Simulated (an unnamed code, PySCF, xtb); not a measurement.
Gas-phase reaction R1 + R2 → P1, each structure at its B3LYP-D3(BJ)/def2-TZVP stationary point, reached from a drawn start (curvature not checked).
R1: C3H9Ga (SMILES [CH3][Ga]([CH3])[CH3]), charge 0, multiplicity 1.
P1, C3H11GaO (SMILES O.[CH3][Ga]([CH3])[CH3]) (charge 0, multiplicity 1):
```xyz
16

Ga     0.129     0.019    -0.271
C     -0.113     1.999    -0.087
C      1.969    -0.734    -0.376
C     -1.418    -1.072    -0.924
H      0.066     2.490    -1.047
H      0.595     2.430     0.626
H     -1.126     2.265     0.224
H      2.367    -0.623    -1.388
H      1.979    -1.799    -0.133
H      2.650    -0.219     0.305
H     -1.446    -1.067    -2.017
H     -1.338    -2.117    -0.615
H     -2.378    -0.679    -0.578
O     -0.308    -0.397     1.938
H     -1.106    -0.939     1.984
H     -0.523     0.444     2.359
```
R2, H2O (SMILES O) (charge 0, multiplicity 1):
```tsv
atom	x (Å)	y (Å)	z (Å)
O	0.0000	0.0000	0.3896
H	0.0000	0.7650	-0.1949
H	0.0000	-0.7650	-0.1949
```

```
level                                                     reaction energy (eV)  minus MP2/CBS(aug-cc-pVTZ, aug-cc-pVQZ) + ΔCCSD(T)/aug-cc-pVDZ
--------------------------------------------------------  --------------------  --------------------------------------------------------------
GFN1-xTB                                                                -0.691                                                          -0.193
PBE/def2-TZVPPD                                                         -0.353                                                           0.145
PBE-D4/def2-TZVPPD                                                      -0.432                                                           0.066
revPBE-D3(BJ)/def2-TZVPPD                                               -0.367                                                           0.132
r2SCAN-D4/def2-TZVPPD                                                   -0.519                                                          -0.020
B3LYP-D3(BJ)/def2-TZVPPD                                                -0.428                                                           0.070
PBE0/def2-TZVPPD                                                        -0.394                                                           0.105
PBE0-D4/def2-TZVPPD                                                     -0.463                                                           0.035
BHLYP/def2-TZVPPD                                                       -0.387                                                           0.111
CAM-B3LYP-D4/def2-TZVPPD                                                -0.469                                                           0.029
MP2/aug-cc-pVTZ                                                         -0.502                                                          -0.004
MP2/aug-cc-pVQZ                                                         -0.499                                                          -0.001
MP2/CBS(aug-cc-pVTZ, aug-cc-pVQZ)                                       -0.497                                                           0.001
MP2/CBS(aug-cc-pVTZ, aug-cc-pVQZ) + ΔCCSD(T)/aug-cc-pVDZ                -0.498                                                           0.000
```

 The comparison column counts from a level with limits of its own.

P less R. No zero-point or thermal terms; no spin–orbit coupling. One arrangement of each flexible species, with no search for the lowest. No counterpoise correction.

Frozen-core correlation throughout. In cc and def2 sets filled d and f shells under p-block atoms count as core. CBS(a, b) extrapolates the correlation energy as X⁻³ and adds the Hartree–Fock energy of set b.

Programs: the unnamed code with Gaussian orbitals; PySCF for the D3/D4 terms; xtb for the GFN methods. No computed number here is a measurement.
